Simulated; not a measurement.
Job for the program: U-CCSD(T)/cc-pV(T+d)Z on AlH5O (SMILES O.[AlH3]), a point of a bond scan (R = 1.431 Å). Files ending in .json are basis or fitting sets from the Basis Set Exchange.

Input:
```yaml
crystal:
  periodic: [false, false, false]
  atoms:
    - {symbol: Al, position_ang: [-0.69794648, 0.35567590, -0.10877087]}
    - {symbol: H, position_ang: [-0.91191094, 0.80905113, 1.23135447]}
    - {symbol: H, position_ang: [-0.19695153, 1.43627868, -1.17086149]}
    - {symbol: H, position_ang: [-1.50817342, -0.89128246, -0.67101265]}
    - {symbol: O, position_ang: [1.06451191, -0.61188158, 0.22513145]}
    - {symbol: H, position_ang: [1.76118518, -0.07063377, 0.61838144]}
    - {symbol: H, position_ang: [1.43683357, -1.06252270, -0.54379479]}
basis:
  gaussian:
    orbitals: cc-pV_T+d_Z.json
correlation: {method: ccsd_t, electrons: outside_noble_gas}
scf: {omitted_lower_state_checks: [cluster_reference]}
magnetization: {spin_polarized: true, initial_magnetization: 0}
```

It printed:

```
WARN dft: RAYON_NUM_THREADS=1 ignored (pool sized by the plan → 1); use --threads N
Functional definition: HF
these checks for a lower state are left out or cut short: cluster_reference
integrals: 0.46 GiB planned
797 factors; integrals over basis functions are off by at most 1.2e-3 eV
mean field: 0.35 GiB planned
mean field evaluation 1: about -8698.5162 eV, gradient 2.0e1 eV
mean field evaluation 2: about -8698.5217 eV, gradient 2.0e1 eV
mean field evaluation 4: about -8700.1453 eV, gradient 1.8e0 eV
mean field evaluation 8: about -8700.1663 eV, gradient 5.8e-4 eV
mean field -8700.16625611 eV, -319.7252127274 hartree, gradient 2.3e-6 eV, S^2 0.000000; 0 other end points of the search recorded, 0 dependent functions left out
6 core orbitals not correlated
reference -8700.16625611 eV, -319.7252127274 hartree; 7, 7 occupied and 126, 126 virtual orbitals, 797 factors
second order -9.83230626 eV of doubles, -0.00000000 eV of singles
coupled cluster: 1.80 GiB planned
cycle   1  -10.26268194 eV  change   -4.3e-1 eV  update   6.4e-2
cycle   2  -10.55743927 eV  change   -2.9e-1 eV  update   1.9e-2
cycle   3  -10.59225116 eV  change   -3.5e-2 eV  update   6.8e-3
cycle   4  -10.58964485 eV  change    2.6e-3 eV  update   1.7e-3
cycle   5  -10.59008510 eV  change   -4.4e-4 eV  update   6.2e-4
cycle   6  -10.58994814 eV  change    1.4e-4 eV  update   1.7e-4
cycle   7  -10.58989597 eV  change    5.2e-5 eV  update   4.8e-5
cycle   8  -10.58990192 eV  change   -6.0e-6 eV  update   1.7e-5
perturbative correction -0.27478243 eV, -0.0100980679 hartree
Total energy: -8711.03094046 eV, -320.1244825129 hartree
Checks for a lower state left out: cluster_reference
```

The calculation finished and met its thresholds.

Cost: about 28 core-seconds (a rough figure).
